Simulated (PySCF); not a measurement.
Level of theory: PBE0-D4/def2-TZVP run with PySCF.

```python
import json, numpy as np
from pyscf import gto, dft
from fastk import lowrank_exchange
atoms = """
B      1.810546    -0.114403     0.210861
C      0.475065     0.243727    -0.493417
C     -0.761820    -0.421119     0.003413
C     -1.868786     0.208409     0.372335
H      2.763968     0.599198     0.088852
H      1.929257    -1.143518     0.812327
H      0.717706    -0.142624    -1.508436
H      0.333335     1.318864    -0.637680
H     -0.717411    -1.505281     0.089478
H     -2.727416    -0.332315     0.752276
H     -1.954442     1.289061     0.309988
"""
def scf(charge, spin, dm0=None):
    mol = gto.M(atom=atoms, basis='def2-tzvp', ecp={}, charge=charge, spin=spin, verbose=4, max_memory=3780)
    mf = dft.KS(mol, xc='pbe0').density_fit(auxbasis="def2-universal-jkfit")
    mf.disp = 'd4'
    mf.grids.level = 3
    mf.conv_tol = 1e-8
    mf.max_cycle = 60
    mf.kernel(dm0)
    if not mf.converged:
        mf = mf.newton().run(mf.mo_coeff, mf.mo_occ).undo_soscf()
    return mf
mf = scf(0, 0)
lowrank_exchange(mf)  # same exchange matrices as the stock routine, built faster for response steps
e, occ = np.ravel(mf.mo_energy), np.ravel(mf.mo_occ)
ev = 27.211386245988
occupied, empty = np.sort(e[occ > 0]) * ev, np.sort(e[occ == 0]) * ev
print("highest occupied levels (eV):", np.round(occupied[-6:], 3))
print("lowest empty levels (eV):", np.round(empty[:6], 3))
res = dict(converged=bool(mf.converged), energy=mf.e_tot, dispersion=float(mf.get_dispersion()) if mf.do_disp() else 0.0, nlc=bool(mf.do_nlc()), nao=mf.mol.nao, cycles=mf.cycles,
           occupied=occupied[-8:].tolist(), empty=empty[:8].tolist(), dipole=mf.dip_moment().tolist(), s2=float(mf.spin_square()[0]),
           mulliken=mf.mulliken_pop(verbose=3)[1].tolist(), meta_lowdin=mf.mulliken_meta(verbose=3)[1].tolist())
mf.grids = dft.gen_grid.Grids(mf.mol).set(level=1).build()  # coarser grid for the response steps
for singlet, n in ((True, 6), (False, 3)):
    td = mf.TDA(); td.singlet = singlet; td.nstates = n; td.conv_tol = 1e-4; td.kernel(); td.analyze(verbose=3)
    res["singlets" if singlet else "triplets"] = dict(e=(td.e * ev).tolist(), converged=np.ravel(td.converged).tolist(), f=td.oscillator_strength().tolist() if singlet else None)
json.dump(res, open("result.json", "w"))
```

Output (fastk is a local helper that only speeds up exchange builds; the second block of atomic charges is the meta-Löwdin one):

```
nuclear repulsion = 102.013474734829
number of shells = 72
number of NR pGTOs = 240
number of NR cGTOs = 166
basis = def2-tzvp
ecp = {}

******** <class 'pyscf.df.df_jk.DFRKS'> ********
method = DFRKS
initial guess = minao
damping factor = 0
level_shift factor = 0
DIIS = <class 'pyscf.scf.diis.CDIIS'>
diis_start_cycle = 1
diis_space = 8
diis_damp = 0
SCF conv_tol = 1e-08
SCF conv_tol_grad = None
SCF max_cycles = 60
direct_scf = False
XC library pyscf.dft.libxc version 7.1.2
    S. Lehtola, C. Steigemann, M. J. T. Oliveira, and M. A. L. Marques,  SoftwareX 7, 1–5 (2018)
XC functionals = pbe0
    C. Adamo and V. Barone,  J. Chem. Phys. 110, 6158 (1999)
    M. Ernzerhof and G. E. Scuseria,  J. Chem. Phys. 110, 5029 (1999)
radial grids:
    Treutler-Ahlrichs [JCP 102, 346 (1995); DOI:10.1063/1.469408] (M4) radial grids

becke partition: Becke, JCP 88, 2547 (1988); DOI:10.1063/1.454033
grids dens level: 3
symmetrized grids: False
small_rho_cutoff = 0
Initial guess from minao.
tot grids = 125056
******** <class 'pyscf.df.df.DF'> ********
auxbasis = def2-universal-jkfit
Calc dispersion correction with DFTD4.
Parameters: xc=pbe0, atm=True
init E= -143.343766620028
  HOMO = -0.305469197130673  LUMO = -0.110546394368594  gap/eV = 5.30412
cycle= 1 E= -143.160619570531  delta_E= 0.183  |g|= 0.351  |ddm|= 2.24
  HOMO = -0.204724120746377  LUMO = -0.0291468263562713  gap/eV = 4.77770
cycle= 2 E= -143.160427173806  delta_E= 0.000192  |g|= 0.358  |ddm|= 0.551
  HOMO = -0.268399710924623  LUMO = -0.0458951215272663  gap/eV = 6.05466
cycle= 3 E= -143.194606429433  delta_E= -0.0342  |g|= 0.0237  |ddm|=  0.3
  HOMO = -0.266288865337806  LUMO = -0.0500313823113707  gap/eV = 5.88467
cycle= 4 E= -143.194741904871  delta_E= -0.000135  |g|= 0.0102  |ddm|= 0.0278
  HOMO = -0.266434636710205  LUMO = -0.0482234726602755  gap/eV = 5.93783
cycle= 5 E= -143.194770803689  delta_E= -2.89e-05  |g|= 0.0027  |ddm|= 0.0096
  HOMO = -0.266430405507418  LUMO = -0.0482132403737481  gap/eV = 5.93799
cycle= 6 E= -143.194772132182  delta_E= -1.33e-06  |g|= 0.00134  |ddm|= 0.00234
  HOMO = -0.266452916733087  LUMO = -0.0483041370984765  gap/eV = 5.93613
cycle= 7 E= -143.194772602957  delta_E= -4.71e-07  |g|= 0.00023  |ddm|= 0.00102
  HOMO = -0.266455549841869  LUMO = -0.0482796295664372  gap/eV = 5.93687
cycle= 8 E= -143.19477261646  delta_E= -1.35e-08  |g|= 5.09e-05  |ddm|= 0.000221
  HOMO = -0.266448794266001  LUMO = -0.0482817653928755  gap/eV = 5.93663
cycle= 9 E= -143.194772617104  delta_E= -6.44e-10  |g|= 1.29e-05  |ddm|= 4.18e-05
  HOMO = -0.266450299510673  LUMO = -0.0482819107141594  gap/eV = 5.93666
Extra cycle  E= -143.194772617094  delta_E= 1.02e-11  |g|= 1.47e-05  |ddm|= 1.87e-05
converged SCF energy = -143.194772617094
highest occupied levels (eV): [-12.202 -11.099 -10.159  -9.777  -9.152  -7.25 ]
lowest empty levels (eV): [-1.314  0.415  1.374  1.976  2.446  2.64 ]
Calc dispersion correction with DFTD4.
Parameters: xc=pbe0, atm=True
Dipole moment(X, Y, Z, Debye): -0.03852,  0.08287, -0.51625
 ** Mulliken atomic charges  **
charge of    0B =     -0.05054
charge of    1C =     -0.20483
charge of    2C =     -0.11183
charge of    3C =     -0.29460
charge of    4H =      0.01864
charge of    5H =      0.01655
charge of    6H =      0.13508
charge of    7H =      0.12912
charge of    8H =      0.11875
charge of    9H =      0.12575
charge of   10H =      0.11791
 ** Mulliken atomic charges  **
charge of    0B =      0.03455
charge of    1C =     -0.31711
charge of    2C =     -0.08836
charge of    3C =     -0.29037
charge of    4H =      0.01256
charge of    5H =      0.01018
charge of    6H =      0.15800
charge of    7H =      0.12730
charge of    8H =      0.11436
charge of    9H =      0.12370
charge of   10H =      0.11519
tot grids = 38024

******** <class 'pyscf.tdscf.rks.TDA'> for <class 'pyscf.df.df_jk.DFRKS'> ********
nstates = 6 singlet
deg_eia_thresh = 1.000e-03
wfnsym = None
conv_tol = 0.0001
eigh lindep = 1e-12
eigh level_shift = 0
eigh max_cycle = 100

Excitation energies (eV)
[4.71376773 5.98336705 6.72800503 7.36300164 7.47168178 7.71511118]

** Singlet excitation energies and oscillator strengths **
Excited State   1:      4.71377 eV    263.03 nm  f=0.0030
Excited State   2:      5.98337 eV    207.21 nm  f=0.0009
Excited State   3:      6.72801 eV    184.28 nm  f=0.0027
Excited State   4:      7.36300 eV    168.39 nm  f=0.0940
Excited State   5:      7.47168 eV    165.94 nm  f=0.0013
Excited State   6:      7.71511 eV    160.70 nm  f=0.4512

******** <class 'pyscf.tdscf.rks.TDA'> for <class 'pyscf.df.df_jk.DFRKS'> ********
nstates = 3 triplet
deg_eia_thresh = 1.000e-03
wfnsym = None
conv_tol = 0.0001
eigh lindep = 1e-12
eigh level_shift = 0
eigh max_cycle = 100

Excitation energies (eV)
[4.34521689 4.44135223 5.22885849]

** Triplet excitation energies and oscillator strengths **
Excited State   1:      4.34522 eV    285.33 nm  f=0.0000
Excited State   2:      4.44135 eV    279.16 nm  f=0.0000
Excited State   3:      5.22886 eV    237.12 nm  f=0.0000
```

Cost: around 70 core-seconds (rough).
